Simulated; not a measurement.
Two isomers of C2H6B2: A = `B/C=C/B`, B = `CC1BB1`.

Program: an electronic-structure code. Geometries: PBE0-D4/def2-TZVP. ΔE: electronic, gas phase. CBS: MP2 limit from def2 TZ/QZ plus the TZ coupled-cluster correction, frozen cores. Functionals use def2-TZVPP. Close contacts that the SMILES don't draw, and that count in the energies: H···B 1.47 Å in `CC1BB1`.

A:

Z-matrix (Å, degrees):
```
B
C 1 1.544
H 1 1.197 2 118.9
H 1 1.196 2 121.5 3 178.3
C 2 1.352 1 121.3 3 -22.6
H 2 1.091 1 121.3 3 164.5
B 5 1.544 2 121.3 1 -166.1
H 5 1.091 2 117.0 1 7.0
H 7 1.197 5 118.9 2 -22.7
H 7 1.196 5 121.5 2 155.6
```

B:

Z-matrix (Å, degrees):
```
C
B 1 1.824
C 1 1.507 2 58.6
H 1 1.089 2 115.1 3 -106.8
H 1 1.092 2 129.4 3 95.0
H 1 1.179 2 53.5 3 156.6
B 2 1.601 1 93.5 3 -36.7
H 2 1.190 1 112.7 3 127.9
H 3 1.085 1 115.1 2 -132.0
H 7 1.185 2 146.8 1 172.2
```

Problem. Which isomer does CCSD(T)/CBS put lower? Give the gap. (Estimate.)

Solution. The calculation gave: A, by 17.6 kcal/mol.

Problem. Give E(B) − E(A) in kcal/mol with CCSD/def2-TZVPP, CCSD(T)/def2-SVP, LDA (SPW92), PBE-D4, MP2/def2-TZVPP, PBE0-D4, BLYP-D4. (An estimate is asked.)

Solution. The program gave: CCSD/def2-TZVPP 21.2, CCSD(T)/def2-SVP 18.9, LDA (SPW92) -2.1, PBE-D4 8.7, MP2/def2-TZVPP 14.8, PBE0-D4 10.3, BLYP-D4 22.6. The order is the other way round with LDA (SPW92).

Problem. Does the order hold for the free energy at 298.15 K (harmonic terms from PBE0-D4)? (Estimate.)

Solution. The program gave: Yes: G(B) − G(A) = +21.3 kcal/mol.

Largest T1 diagnostic: 0.013.

At CCSD(T), def2-SVP lies +1.4 kcal/mol from the extrapolated value and def2-TZVPP +1.2 kcal/mol. From BLYP to BHLYP (50 % exact exchange), in def2-TZVPP and without D4, E(B) − E(A) moves by +2.8 kcal/mol.

Wall-clock times of runs on species here (10 atoms): BLYP-D4/def2-TZVPP single point (2 runs), 2.1 to 2.6 s each; PBE0-D4/def2-TZVPP single point (2 runs), 2.6 to 2.7 s each; PBE-D4/def2-TZVPP single point (2 runs), 2.5 to 3 s each; PBE0-D4/def2-TZVP relaxation (2 runs), 29 to 61 s each; CCSD(T)/def2-TZVPP single point (2 runs), 59 to 61 s each; PBE0-D4/def2-TZVP vibrational analysis (2 runs), 2 min each. They ran on 2 threads of Arm Neoverse V1. The hosts were shared, so the times are rough. The program was a development build.
